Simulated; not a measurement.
All-electron atom: Er IV in [Xe] 4f10 6s1 (not the ground configuration).

Calculated with a radial shooting solver on a logarithmic mesh with Libxc functionals: Dirac Kohn-Sham, SOGGA, spin-unpolarised, spherical densities, finite nucleus; open shells fill j = l - 1/2 first; Fermi nuclear charge, rms radius 5.2516 fm.

Energy parts (eV):
part                      energy
total                 -356238.64
kinetic                393117.50
electron-nucleus      -878728.90
Hartree                136796.84
exchange-correlation    -7424.08

Orbitals (lengths in bohr, moments of r in powers of bohr; <r^-3> diverges for s and p1/2):
orbital	occ.	eigenvalue (eV)	<r^-3>	<r^2>	small-component weight
1s1/2	2	-57314.52	-	0.0005683	6.47e-02
2s1/2	2	-9661.131	-	0.008782	1.44e-02
2p1/2	2	-9206.049	-	0.006332	1.45e-02
2p3/2	4	-8289.874	12180	0.007552	1.33e-02
3s1/2	2	-2200.588	-	0.05800	4.65e-03
3p1/2	2	-2000.521	-	0.05366	4.60e-03
3p3/2	4	-1808.172	2655	0.06051	4.26e-03
3d3/2	4	-1465.166	452.0	0.04767	4.14e-03
3d5/2	6	-1423.129	395.1	0.04957	4.05e-03
4s1/2	2	-470.2263	-	0.2906	1.51e-03
4p1/2	2	-390.1622	-	0.3031	1.42e-03
4p3/2	4	-346.5187	603.2	0.3404	1.30e-03
4d3/2	4	-214.4472	88.38	0.3817	1.12e-03
4d5/2	6	-206.4607	75.96	0.3962	1.09e-03
4f5/2	6	-46.6026	12.17	0.6689	7.06e-04
4f7/2	4	-45.3766	11.68	0.6885	6.92e-04
5s1/2	2	-89.1692	-	1.634	3.32e-04
5p1/2	2	-66.1435	-	1.998	2.73e-04
5p3/2	4	-59.7745	87.20	2.271	2.42e-04
6s1/2	1	-25.9419	-	9.112	6.98e-05

The highest occupied level is 6s1/2 at -25.942 eV. Summed over all electrons, <r^2> = 39.70 bohr^2, which gives a Langevin (diamagnetic) susceptibility term of -31.4 x 10^-6 cm^3/mol. The density falls to 0.001 e/bohr^3 at r = 3.92 bohr.

Time and hardware: the calculation behind this took 0.16 s of wall time on one thread (processor not recorded).
